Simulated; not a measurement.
Results of a calculation; reference values are marked as such.
All-electron atom: the rutherfordium ion Rf4+ in [Rn] 5f12 6f2 (not the ground configuration). Level of theory: scalar-relativistic Kohn-Sham, PBEsol, spin-unpolarised, spherical densities, finite nucleus; Fermi nuclear charge, rms radius 5.95 fm (estimated from 0.836 A^(1/3) + 0.57 fm) (a radial shooting solver on a logarithmic mesh with Libxc functionals).

Normalised radial functions P(r) = r R(r), r in bohr:

r	5f	7s
0.0007768	0.0000	0.0430
0.00107	0.0000	0.0510
0.001473	0.0000	0.0593
0.002013	0.0000	0.0671
0.002772	0.0000	0.0733
0.003786	0.0000	0.0756
0.005214	0.0000	0.0710
0.007124	0.0001	0.0562
0.00981	0.0003	0.0270
0.01351	0.0010	-0.0168
0.01846	0.0029	-0.0665
0.02542	0.0084	-0.1047
0.03472	0.0226	-0.0992
0.04782	0.0581	-0.0254
0.06585	0.1355	0.0930
0.08997	0.2724	0.1520
0.1239	0.4679	0.0446
0.1693	0.6248	-0.1571
0.2331	0.5655	-0.1727
0.321	0.1322	0.1172
0.4385	-0.5380	0.2870
0.6039	-1.0737	-0.0317
0.825	-1.1356	-0.4171
1.136	-0.8179	-0.2405
1.552	-0.4275	0.3791
2.138	-0.1498	0.7787
2.944	-0.0321	0.6136
4.022	-0.0037	0.2437
5.538	-0.0002	0.0402
7.566	0.0000	0.0024
10.42	0.0000	0.0000

5f: eigenvalue -77.350 eV, 1 radial node at r = 0.343 bohr, <r> = 0.886 bohr, 90 % of the charge inside 1.36 bohr. 7s (empty): eigenvalue -43.175 eV, 6 radial nodes at r = 0.0121, 0.0514, 0.133, 0.288, 0.591, 1.29 bohr, <r> = 2.42 bohr, 90 % of the charge inside 3.39 bohr.

Cost: the calculation behind this took 0.26 s (wall time) on one thread (processor not recorded).
